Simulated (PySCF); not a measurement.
C$_{2}$H$_{4}$O$_{2}$, triplet, geometry from GFN2-xTB (a higher spin typed on purpose: for a closed-shell molecule this is an excited state).

The PySCF input:
```python
from pyscf import gto, scf, mcscf
import numpy

mol = gto.Mole()
mol.atom = '''
    C    -1.40558956   -0.23252543    0.36488159
    O    -0.14428792   -0.85389520    0.15637384
    C     0.92828655   -0.02252752   -0.01088862
    O     0.98491682    1.05055034   -0.70706714
    H    -1.56861993    0.54297538   -0.38875152
    H    -2.14607910   -1.02657899    0.28131666
    H    -1.46836334    0.21659235    1.36190653
    H     1.32184935    0.22408790    1.02711683
'''
mol.basis = 'sto-3g'
mol.spin = 2
mol.verbose = 3
mol.build()

mf = scf.ROHF(mol)
mf.kernel()
mc = mcscf.CASSCF(mf, 4, 2)
mc.fix_spin_(ss=2.0)
mc.kernel()
occ = numpy.linalg.eigvalsh(mc.fcisolver.make_rdm1(mc.ci, mc.ncas, mc.nelecas))[::-1]
ss = mc.fcisolver.spin_square(mc.ci, mc.ncas, mc.nelecas)[0]
print('natural occupations', occ.round(4), ' <S^2>', round(ss, 4))
```

Question: What nuclear repulsion energy does CASSCF(2,4)/STO-3G (PySCF) give?

Answer: 119.0555 Eh

Question: What SCF-reference Mulliken (on the basis functions themselves) charges in atom order does CASSCF(2,4)/STO-3G give?

Answer: C1 -0.06, O2 -0.25, C3 0.15, O4 -0.09, H5 0.07, H6 0.08, H7 0.06, H8 0.04

Question: What natural occupations of the active orbitals does CASSCF(2,4)/STO-3G give?

Answer: 1.00, 1.00, 0.00, 0.00

Question: What is the computed number of basis functions (CASSCF(2,4)/STO-3G)?

Answer: 24

These values belong to the state on which the SCF converged, which isn't shown to be the lowest.
